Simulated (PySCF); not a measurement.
Substituent effects on chemical shifts

Parent skeleton `[CH:1]1=[CH:2][CH:3]2[CH2:4][CH:5]([CH2:6]2)[SiH2:7]1`; one hydrogen on atom 2 is replaced by X. Hydrogens on one atom are averaged.

- shielding tensors at PBE0/pcSseg-1 (GIAO)
- GFN2-xTB structure
- code: PySCF 2.14.0 with density-fitted response routines
- gas phase, non-relativistic Hamiltonian, a single conformation, equivalent nuclei averaged

Scale: TMS for ¹³C, ²⁹Si, ¹H (reference shieldings calculated alike).

Parent (X = H): C1 122.3, C2 172.0, C3 37.0, C4/C6 37.0, C5 17.3, Si7 -43.5, H(C1) 5.87, H(C3) 2.53, H(C4)/H(C6) 2.21 ppm. Effects are Δδ = δ(X) − δ(H), positive for deshielding.

Known members:
```tsv
X	C1	C2	C3	C4/C6	C5	Si7	H(C1)	H(C3)	H(C4)/H(C6)
CH2OH	-6.8	+12.6	-1.4	-0.5	-0.3	-1.7	-0.26	+0.61	-0.07
vinyl	+2.6	+5.5	-4.5	-1.1	-0.4	-1.7	-0.13	+0.43	-0.04
OSiH3	-41.0	+15.8	+6.0	-1.0	-0.2	-4.1	-1.84	-0.04	+0.03
CHO	+25.4	+5.9	-5.7	-1.2	+0.0	+0.4	+1.03	+0.95	-0.10
CH2CN	-1.1	+0.9	+2.7	-0.3	-1.1	-1.9	-0.11	+0.11	+0.08
```

Four more derivatives gave (Δδ, ppm):
```json
{"compound": "1", "C1": "-22.1", "C2": "+7.9", "C3": "+5.7", "C4/C6": "-0.4", "C5": "-0.8", "Si7": "-1.2", "H(C1)": "-1.07", "H(C3)": "-0.18", "H(C4)/H(C6)": "+0.03"}
{"compound": "2", "C1": "-32.3", "C2": "+14.9", "C3": "+4.1", "C4/C6": "-1.2", "C5": "-0.8", "Si7": "-2.6", "H(C1)": "-1.48", "H(C3)": "+0.07", "H(C4)/H(C6)": "+0.07"}
{"compound": "3", "C1": "-8.4", "C2": "+11.7", "C3": "+5.7", "C4/C6": "-0.3", "C5": "-0.4", "Si7": "-1.3", "H(C1)": "-0.28", "H(C3)": "+0.22", "H(C4)/H(C6)": "+0.01"}
{"compound": "4", "C1": "-12.7", "C2": "+10.8", "C3": "+4.6", "C4/C6": "-0.6", "C5": "-1.2", "Si7": "-2.4", "H(C1)": "-0.49", "H(C3)": "-0.18", "H(C4)/H(C6)": "-0.04"}
```

**Question.** Their substituents are CH2SiH3, N=CH2, SCH3, isopropenyl. Which is which?

**Answer.** 1: X = SCH3 (CSC1=C[SiH2][C@H]2C[C@@H]1C2); 2: X = N=CH2 (C=NC1=C[SiH2][C@H]2C[C@@H]1C2); 3: X = isopropenyl (C=C(C)C1=C[SiH2][C@H]2C[C@@H]1C2); 4: X = CH2SiH3 ([SiH3]CC1=C[SiH2][C@H]2C[C@@H]1C2).

Run times: 10 timed runs behind this (PBE0/pcSseg-1 NMR shielding; inputs of 17 to 24 atoms) took 68 s to 3.3 min of wall time each (median 91 s), on one thread of Arm Neoverse N1 or Intel Xeon at 2.5 GHz. The hosts were shared with other jobs.
